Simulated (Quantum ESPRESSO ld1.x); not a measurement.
Task: Species: Es2+. Configuration: [Rn] 5f11. All-electron calculation, Dirac Kohn-Sham, PW91, spin-unpolarised, spherical densities, point nucleus; open shells fill j = l - 1/2 first. Program: ld1.x of Quantum ESPRESSO 7.5.

Spin-orbit splittings of the eigenvalues, e(l+1/2) - e(l-1/2), with zeta = 2 splitting/(2l+1) and mean radii in bohr:

shell  occ.  splitting (eV)  zeta (eV)  <r> j=l-1/2  <r> j=l+1/2
2p        6            5559       3706      0.04023      0.05148
3p        6            1306      870.4       0.1228       0.1430
3d       10           252.3      100.9       0.1227       0.1285
4p        6           352.8      235.2       0.2808       0.3193
4d       10           62.86      25.14       0.3133       0.3243
4f       14           17.34      4.956       0.3076       0.3129
5p        6           90.52      60.35       0.5963       0.6776
5d       10               ?          ?       0.7430       0.7710
5f       11           1.785     0.5100        1.129        1.172
6p        6           13.85      9.230        1.428        1.700

Estimate the 5d splitting.

Result: 13.38 eV (zeta = 5.353 eV).

The calculation behind this took 1.2 s of wall time on one thread (processor not recorded).
